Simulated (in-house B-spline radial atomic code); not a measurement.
## Rf⁺: [Kr] (4d3/2)3 (4d5/2)6 4f14 5s2 5p6 5d10 5f14 6s2 6p6 6d2 7s2 (with a hole in an inner shell)

Level of theory: Dirac-Kohn-Sham PBE0, spherical fractional occupations, Fermi nucleus of rms radius 5.95324 fm; calculated with a B-spline radial code for spherical atoms.

Screening seen three ways: the hydrogenic charge with the same mean radius, Z_r = [3n² - l(l+1)]/(2<r>), the one with the same energy, Z_e = n√(-2ε), and Slater's rules. Values are occupation-weighted means over j. An effective charge above Z reflects the relativistic contraction of the inner shells.

```json
{"shell": "1s", "electrons": "2", "ε (eV)": "-157420", "<r> (bohr)": "0.01125", "Z_r": "133.37", "Z_e": "107.56", "Slater": "103.70"}
{"shell": "2s", "electrons": "2", "ε (eV)": "-30982", "<r> (bohr)": "0.04625", "Z_r": "129.74", "Z_e": "95.44", "Slater": "99.85"}
{"shell": "2p", "electrons": "6", "ε (eV)": "-25257", "<r> (bohr)": "0.04463", "Z_r": "112.03", "Z_e": "86.17", "Slater": "99.85"}
{"shell": "3s", "electrons": "2", "ε (eV)": "-8174.8", "<r> (bohr)": "0.1213", "Z_r": "111.25", "Z_e": "73.54", "Slater": "92.75"}
{"shell": "3p", "electrons": "6", "ε (eV)": "-6594.2", "<r> (bohr)": "0.1272", "Z_r": "98.24", "Z_e": "66.05", "Slater": "92.75"}
{"shell": "3d", "electrons": "10", "ε (eV)": "-5149.7", "<r> (bohr)": "0.1187", "Z_r": "88.49", "Z_e": "58.37", "Slater": "82.85"}
{"shell": "4s", "electrons": "2", "ε (eV)": "-2267.4", "<r> (bohr)": "0.2607", "Z_r": "92.06", "Z_e": "51.64", "Slater": "76.25"}
{"shell": "4p", "electrons": "6", "ε (eV)": "-1741.3", "<r> (bohr)": "0.2833", "Z_r": "81.18", "Z_e": "45.25", "Slater": "76.25"}
{"shell": "4d", "electrons": "9", "ε (eV)": "-1200.8", "<r> (bohr)": "0.2963", "Z_r": "70.86", "Z_e": "37.58", "Slater": "65.20"}
{"shell": "4f", "electrons": "14", "ε (eV)": "-733.29", "<r> (bohr)": "0.2835", "Z_r": "63.50", "Z_e": "29.37", "Slater": "54.45"}
{"shell": "5s", "electrons": "2", "ε (eV)": "-556.17", "<r> (bohr)": "0.5234", "Z_r": "71.64", "Z_e": "31.97", "Slater": "47.20"}
{"shell": "5p", "electrons": "6", "ε (eV)": "-380.68", "<r> (bohr)": "0.5901", "Z_r": "61.85", "Z_e": "26.45", "Slater": "47.20"}
{"shell": "5d", "electrons": "10", "ε (eV)": "-194.91", "<r> (bohr)": "0.6814", "Z_r": "50.63", "Z_e": "18.92", "Slater": "33.85"}
{"shell": "6s", "electrons": "2", "ε (eV)": "-94.255", "<r> (bohr)": "1.129", "Z_r": "47.83", "Z_e": "15.79", "Slater": "15.35"}
{"shell": "6p", "electrons": "6", "ε (eV)": "-50.331", "<r> (bohr)": "1.406", "Z_r": "37.70", "Z_e": "11.54", "Slater": "15.35"}
{"shell": "5f", "electrons": "14", "ε (eV)": "-36.163", "<r> (bohr)": "0.8977", "Z_r": "35.09", "Z_e": "8.15", "Slater": "22.45"}
{"shell": "7s", "electrons": "2", "ε (eV)": "-14.017", "<r> (bohr)": "2.946", "Z_r": "24.95", "Z_e": "7.11", "Slater": "4.15"}
{"shell": "6d", "electrons": "2", "ε (eV)": "-10.091", "<r> (bohr)": "2.334", "Z_r": "21.85", "Z_e": "5.17", "Slater": "4.65"}
```

The least bound orbital is 6d5/2 at -9.623 eV, while the most diffuse is 7s1/2 (<r> = 2.946 bohr against 2.398 bohr): energy order and size order differ. The part-filled 4d shell lies below the filled 7s shell in orbital energy.

For the 1s electron the small component carries 17.1 % of the norm, the zero-frequency Breit interaction raises the level by 794.6 eV, self-energy by 590.6 eV, and vacuum polarisation lowers it by 179.9 eV.

Caution: exact exchange at fractional occupations of open shells leaves self-interaction of up to several eV.

The run behind this took 1.8 s of wall time on one thread (processor not recorded).
